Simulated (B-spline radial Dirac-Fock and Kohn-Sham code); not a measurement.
Ra⁶⁺: input and output of one calculation

ΔSCF core binding energies without Breit or QED terms, calculated with a B-spline atomic structure program.

Input (task.json):

```json
{"items": [{"Z": 88, "q": 6, "cfg": [[1, 0, 2], [2, 0, 2], [2, 1, 6], [3, 0, 2], [3, 1, 6], [3, 2, 10], [4, 0, 2], [4, 1, 6], [4, 2, 10], [4, 3, 14], [5, 0, 2], [5, 1, 6], [5, 2, 10], [6, 0, 2], [6, 1, 2]], "A": 226, "rrms": 5.7211, "do": "settings", "holes": ["K", "L3", "M5"],
  "settings": [{"rel": "dirac", "method": "lda,", "nuc": "fermi", "radius_factor": 1.0, "rmax": 45.0, "h": 0.3, "order": 8, "points": 10, "c_factor": 1.0, "maxit": 60, "damp": 0.5, "ndamp": 3, "tol": 1e-08}]}]}
```

Command: `python xray2_run.py task.json out`

Ground-state iterations:

```
iter   energy (Ha)        error
   1   -25000.21277563  2.71e+00
   2   -25006.67655871  4.83e-01
   3   -25008.68179543  1.05e-01
   4   -25008.79515264  3.09e-02
   5   -25008.80569772  1.32e-02
   6   -25008.80754073  1.64e-03
   7   -25008.80755690  5.27e-04
   8   -25008.80756029  9.83e-06
   9   -25008.80756029  4.54e-07
```

The ground state converged in 9 iterations, with total energy -25008.80756 Ha, virial ratio 1.83575 and highest orbital energy -69.85 eV. ΔSCF binding energies: K (1s) 104605.7 eV, L3 (2p3/2) 15512.7 eV, M5 (3d5/2) 3162.0 eV.
